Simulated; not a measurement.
A further run on Cu(nacnacMe)(PH3) (C7H16CuN2P).

```yaml
crystal:
  periodic: [false, false, false]
  atoms:
    - {symbol: Cu, position_ang: [-0.703412, -1.213607, 0.067343]}
    - {symbol: N, position_ang: [1.194440, -0.935547, -0.051732]}
    - {symbol: C, position_ang: [2.137781, -2.035245, -0.079785]}
    - {symbol: C, position_ang: [1.662789, 0.312239, -0.107173]}
    - {symbol: C, position_ang: [3.155756, 0.538110, -0.194585]}
    - {symbol: C, position_ang: [0.850562, 1.470642, -0.089720]}
    - {symbol: C, position_ang: [-0.556740, 1.601308, -0.025243]}
    - {symbol: C, position_ang: [-1.102429, 3.011962, -0.035753]}
    - {symbol: N, position_ang: [-1.405881, 0.574292, 0.039037]}
    - {symbol: C, position_ang: [-2.827660, 0.849713, 0.098260]}
    - {symbol: H, position_ang: [2.765110, -2.045356, -0.992834]}
    - {symbol: H, position_ang: [1.588156, -2.987000, -0.050446]}
    - {symbol: H, position_ang: [2.833138, -2.030088, 0.782968]}
    - {symbol: H, position_ang: [3.679539, 0.085897, 0.664430]}
    - {symbol: H, position_ang: [3.577217, 0.067424, -1.098971]}
    - {symbol: H, position_ang: [3.398917, 1.607712, -0.220678]}
    - {symbol: H, position_ang: [1.396869, 2.414430, -0.138635]}
    - {symbol: H, position_ang: [-0.294892, 3.754002, -0.069111]}
    - {symbol: H, position_ang: [-1.716542, 3.209816, 0.858845]}
    - {symbol: H, position_ang: [-1.758501, 3.178901, -0.906933]}
    - {symbol: H, position_ang: [-3.191924, 1.442500, -0.763619]}
    - {symbol: H, position_ang: [-3.121413, 1.404167, 1.011764]}
    - {symbol: H, position_ang: [-3.382194, -0.099483, 0.100194]}
    - {symbol: P, position_ang: [-1.763287, -3.059267, 0.230691]}
    - {symbol: H, position_ang: [-1.241155, -4.313828, -0.219440]}
    - {symbol: H, position_ang: [-3.057953, -3.272593, -0.339342]}
    - {symbol: H, position_ang: [-2.116303, -3.531104, 1.530468]}
basis:
  gaussian: {orbitals: def2-SVPD}
magnetization: {spin_polarized: true, initial_magnetization: 0}
hamiltonian: {xc: {name: HF}}
correlation: {method: rpa}
scf: {omitted_lower_state_checks: [starts]}
```

```sh
$ dft run in.yaml --threads 2 --pin off --events-out ev --progress --plain --max-ram 22528MiB --backend cuda --devices 0, --max-vram 18GiB
```

Shortened log:

```
Functional definition: HF
3650 factors; integrals over basis functions are off by at most 9.7e-4 eV
mean field evaluation 1: about -64270.9069 eV, gradient 5.0e1 eV
mean field evaluation 2: about -64271.2565 eV, gradient 5.0e1 eV
mean field evaluation 4: about -64282.2746 eV, gradient 8.5e0 eV
mean field evaluation 8: about -64282.7226 eV, gradient 3.7e-1 eV
mean field -64282.72380482 eV, -2362.3465274321 hartree, gradient 1.6e-6 eV, S^2 0.000000; 0 other end points of the search recorded, 0 dependent functions left out
19 core orbitals not correlated: weight in the atoms' cores, before any rotation towards them, 1.000 or more for the frozen orbitals, at most 0.000 for the correlated occupied ones
reference -64282.72380482 eV, -2362.3465274321 hartree; 39, 39 occupied and 308, 308 virtual orbitals, 3650 factors
Total energy: -64342.13333672 eV, -2364.5297874599 hartree
Checks for a lower state left out: starts
```

Run time 4.8 s (2 threads of AMD EPYC 7R13 on a shared host and a share (18 GiB) of an NVIDIA H100 80GB HBM3), peak host memory 2.4 GiB.

Correlated methods freeze 19 core orbitals.
